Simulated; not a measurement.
Reactions of C₂H₆SSi (`C[Si]SC`).

Calculated with an electronic-structure code (gas phase, PBE0-D4/def2-TZVP geometries, no zero-point term in ΔE). CCSD(T)/CBS adds triple-zeta CCSD(T) − MP2 to the extrapolated MP2 energy (def2 sets, frozen cores). Small cases extrapolate CCSD(T) itself. DFT in def2-TZVPP. Elements past krypton have def2 core potentials. For Br, Ge, I, In, Se, Sn outer-core shells are correlated without core-valence functions, which leaves a few kJ/mol of doubt a bond. Scalar relativity is left out up to krypton. One conformer a species, not always the lowest.

```
                                                reaction  PBE-D4 (kcal/mol)
   `C[Si]SC` + `FC(Cl)(Cl)I` → `CS[Si]Cl` + `CC(F)(Cl)I`              -43.4
 `C[Si]SC` + `SC[NH][GeH3]` → `CS[Si]S` + `CC[NH][GeH3]`              -23.8
                    `C[Si]SC` + `CC` → `CC[Si]C` + CH₃SH               35.9
`C[Si]SC` + `[F][AlH][SeH]` → `C[Se][AlH][F]` + `C[Si]S`                1.5
                       `C[Si]SC` + H₂ → `C[SiH]` + CH₃SH               30.7
 `C[Si]SC` + `[OH][Sn][Br]` → `C[O][Sn][Br]` + `CS[SiH]`               18.8
   `C[Si]SC` + `[NH2][InH2]` → `C[NH][InH2]` + `CS[SiH]`               18.4
```

(1) Give the CCSD(T)/CBS values in the same order. (An estimate is asked.)

Largest T1 diagnostic: 0.016, for `C[NH][InH2]`.

Extrapolated directly: `C[Si]SC` + H₂ → `C[SiH]` + CH₃SH.

Answers

(1) The calculation gave: -45.4, -24.3, 33.7, 1.0, 27.6, 20.0, 19.3 kcal/mol.

Wall-clock times of runs on species here (2 to 13 atoms): PBE-D4/def2-TZVPP single point (20 runs), 0.1 to 5.5 s each on 2 to 4 threads; PBE0-D4/def2-TZVP vibrational analysis (17 runs), 0.15 s to 2.4 min each on 2 to 4 threads, plus one NVIDIA H100 GPU for one of the runs. They ran on various AMD EPYC, Arm Neoverse and Intel Xeon processors (where recorded). Some hosts and some GPUs were shared, and the program was a development build.
